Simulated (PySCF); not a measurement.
I2Pb, charge +1, doublet, geometry from GFN2-xTB (such geometries of metal compounds can be far from the true shape) (a state made from the parent by changing its charge; the spin is typed, not shown lowest) (core potentials on I, Pb).

Here is a job for PySCF.
```python
from pyscf import gto, scf, dft

mol = gto.Mole()
mol.atom = '''
    Pb   -0.01084049   -0.00932550    1.23050916
    I     0.87526343   -1.53023929   -0.95591802
    I    -0.85849135    1.54466741   -0.94788860
'''
mol.basis = 'def2-tzvp'
mol.ecp = {'I': 'def2-tzvp', 'Pb': 'def2-tzvp'}
mol.charge = 1
mol.spin = 1
mol.verbose = 5
mol.build()

mf = dft.UKS(mol)
mf.xc = 'r2scan'
mf = mf.density_fit(auxbasis='def2-universal-jkfit')
mf.kernel()
```

Problem. What does this run give for the <S^2>, nuclear repulsion energy, total energy, number of basis functions?

Solution. 
| Property | Result |
|---|---|
| <S^2> | 0.756 |
| nuclear repulsion energy | 301.0706 Eh |
| total energy | -788.4290 Eh |
| number of basis functions | 150 |

These values belong to the state on which the SCF converged, which isn't shown to be the lowest.

Problem. Roughly what does it cost on one core?

Solution. roughly 30 core-seconds.
